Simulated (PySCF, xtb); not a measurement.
C3H8OS, SMILES S(C)COC.

GFN2-xTB run with xtb 6.7.1 at its own geometry gives an orbital gap of 4.13 eV and a dipole moment of 2.40 D.

The structure is a stationary point at r2SCAN-D4/def2-SVP. The values are those of a single conformer.

What does PySCF with B3LYP/def2-TZVP give? (Estimate from the structure and the level; the computed values follow.)

gap 6.95 eV (levels -6.41 and 0.54 eV), dipole 2.17 D.
